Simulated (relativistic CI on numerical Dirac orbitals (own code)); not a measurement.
Electric-dipole transitions in Lv⁹⁸⁺

Computed by Dirac-Coulomb-Breit CI, KLI orbitals optimised for each configuration, a model potential for QED, unscaled Slater integrals (own radial code, finite nucleus).

CI space (outside the closed core [Ne]): 3s2 3p6, 3s2 3p5 3d, 3s 3p6 3d, 3s2 3p5 4s, 3s2 3p5 4p, 3s2 3p5 4d, 3s2 3p5 4f, 3s 3p6 4s, 3p6 3d2, 3p5 3d3, 3p5 3d2 4s, 3p5 3d2 4p, 3p5 3d2 4d, 3p5 3d2 4f. Double excitations out of closed p, d and f shells are left out; levels of such configurations are missing from the list, as are those of other unlisted configurations, and high levels can miss mixing partners.

| λ vac (nm) | Lower | Upper | A (s⁻¹) | log gf | S velocity/length |
| --- | --- | --- | --- | --- | --- |
| 0.15345 | 3s2 3p6 1S_0 [1] | 3s2 3p5 4d 1P°_1 [32] | 1.47e+15 | 0.19 | 0.97 |
| 0.15877 | 3s2 3p5 3d 3F°_2 [10] | 3s2 3p5 4f 3G_3 [135] | 1.53e+15 | 0.61 | 0.99 |
| 0.15911 | 3s2 3p5 3d 3P°_0 [2] | 3s2 3p5 4f 3D_1 [34] | 7.78e+14 | -0.05 | 0.98 |
| 0.15926 | 3s2 3p5 3d 3P°_1 [3] | 3s2 3p5 4f 3D_2 [36] | 9.48e+14 | 0.26 | 0.99 |
| 0.15936 | 3s2 3p5 3d 3D°_2 [5] | 3s2 3p5 4f 3F_3 [37] | 1.22e+15 | 0.51 | 0.99 |
| 0.15937 | 3s2 3p5 3d 3F°_3 [4] | 3s2 3p5 4f 3G_4 [35] | 1.52e+15 | 0.72 | 0.99 |
| 0.16001 | 3s2 3p5 3d 3D°_1 [11] | 3s2 3p5 4f 3F_2 [136] | 1.36e+15 | 0.42 | 0.99 |
| 0.17019 | 3s2 3p5 3d 3P°_2 [14] | 3s2 3p5 4f 3D_3 [137] | 1.45e+15 | 0.64 | 0.98 |
| 0.17033 | 3s2 3p5 3d 3F°_3 [15] | 3s2 3p5 4f 3G_4 [138] | 1.51e+15 | 0.77 | 0.99 |
| 0.17060 | 3s2 3p5 3d 3F°_4 [6] | 3s2 3p5 4f 3G_5 [38] | 1.51e+15 | 0.86 | 0.99 |
| 0.17064 | 3s2 3p5 3d 1D°_2 [7] | 3s2 3p5 4f 1F_3 [39] | 1.25e+15 | 0.58 | 0.98 |
| 0.17089 | 3s2 3p5 3d 3D°_3 [8] | 3s2 3p5 4f 3F_4 [40] | 1.34e+15 | 0.72 | 0.99 |
| 0.17198 | 3s2 3p5 3d 1P°_1 [9] | 3s2 3p5 4f 1D_2 [41] | 1.21e+15 | 0.43 | 1.00 |
| 0.20480 | 3s2 3p6 1S_0 [1] | 3s2 3p5 4s 1P°_1 [19] | 3.64e+14 | -0.16 | 0.98 |
| 0.30088 | 3s2 3p6 1S_0 [1] | 3s2 3p5 3d 3D°_1 [11] | 2.67e+14 | 0.04 | 0.95 |
| 0.30584 | 3s2 3p5 3d 1D°_2 [7] | 3s 3p6 3d 1D_2 [17] | 1.77e+14 | 0.09 | 0.97 |
| 0.30698 | 3s2 3p5 3d 3F°_3 [4] | 3s 3p6 3d 3D_2 [13] | 3.19e+14 | 0.35 | 0.98 |
| 0.30715 | 3s2 3p5 3d 3F°_4 [6] | 3s 3p6 3d 3D_3 [16] | 2.93e+14 | 0.46 | 0.98 |
| 0.76968 | 3s2 3p5 4p 3D_2 [21] | 3s2 3p5 4d 3F°_3 [27] | 4.88e+13 | 0.48 | 1.02 |
| 0.79035 | 3s2 3p5 4s 3P°_2 [18] | 3s2 3p5 4p 3D_3 [22] | 4.82e+13 | 0.50 | 1.01 |

Terms are leading LS components. Brackets give the number of a level in order of energy, since labels repeat. The list gives strong lines, with weight on those to low levels, among the lowest 200 of 1380 levels, so that lines to higher ones, which can be the strongest, are missing. Levels whose partners in the same complex of configurations lie outside the list can be far off, and so can their lines. Rates are taken at the computed energies, electric ones in the length gauge. A velocity-to-length ratio far from 1 marks an uncertain rate.

At this charge energies of transitions that change n are usually good to better than 1 %, and those within a shell (Δn = 0) to a few per cent.

Task: From the table, what is the radiative lifetime of 3s2 3p5 4d 1P°_1?

Result: The listed rates from this level add up to about 1.47e+15 s⁻¹, 100 % of its decay; with all channels τ = 6.77e-16 s.

LS names give the leading component of a level, which can be under half, so a name can repeat, a term be missing and a line seem to break the LS rules.

Time and hardware: the run behind this took 0.84 s on one thread of Intel Xeon 6975P-C (Granite Rapids). The host was shared, so the time is rough.
